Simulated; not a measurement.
Isoelectronic series with 75 electrons, each ion in its NIST ground configuration. Calculated with a radial shooting solver on a logarithmic mesh with Libxc functionals: scalar-relativistic Kohn-Sham, PBE, spin-polarised, spherical densities, finite nucleus; open shells are filled with parallel spins first (spin-orbit coupling, left out, can overturn this in heavy ions); Fermi nuclear charge, rms radius of each element as measured or else 0.836 A^(1/3) + 0.57 fm. Total energies (hartree) and orbital eigenvalues (eV):

[
 {"ion": "Re", "configuration": "[Xe] 4f14 5d5 6s2", "E (hartree)": "-16689.5699", "5d up": "-6.4031", "4f down": "-41.5688", "4f up": "-42.0226"},
 {"ion": "Ir2+", "configuration": "[Xe] 4f14 5d7", "E (hartree)": "-17823.1548", "5d up": "-25.2917", "4f down": "-79.5785", "4f up": "-79.8895"},
 {"ion": "Au4+", "configuration": "[Xe] 4f14 5d7", "E (hartree)": "-19003.5615", "5d up": "-56.0408", "4f down": "-133.7376", "4f up": "-134.1258"},
 {"ion": "Tl6+", "configuration": "[Xe] 4f14 5d7", "E (hartree)": "-20231.2467", "5d up": "-93.5173", "4f down": "-197.6492", "4f up": "-198.1084"},
 {"ion": "Bi8+", "configuration": "[Xe] 4f14 5d7", "E (hartree)": "-21507.0383", "5d up": "-136.8745", "4f down": "-270.2395", "4f up": "-270.7652"},
 {"ion": "At10+", "configuration": "[Xe] 4f14 5d7", "E (hartree)": "-22831.9639", "5d up": "-185.6903", "4f down": "-350.9531", "4f up": "-351.5422"},
 {"ion": "Fr12+", "configuration": "[Xe] 4f14 5d7", "E (hartree)": "-24206.6811", "5d up": "-239.7183", "4f down": "-439.4528", "4f up": "-440.1030"},
 {"ion": "Ac14+", "configuration": "[Xe] 4f14 5d7", "E (hartree)": "-25633.1898", "5d up": "-298.7997", "4f down": "-535.5088", "4f up": "-536.2184"},
 {"ion": "Pa16+", "configuration": "[Xe] 4f14 5d7", "E (hartree)": "-27112.1715", "5d up": "-362.8270", "4f down": "-638.9604", "4f up": "-639.7279"}
]

Timing: 9 timed runs behind this took 0.28 to 0.32 s of wall time each (median 0.29 s), on one thread (processor not recorded).
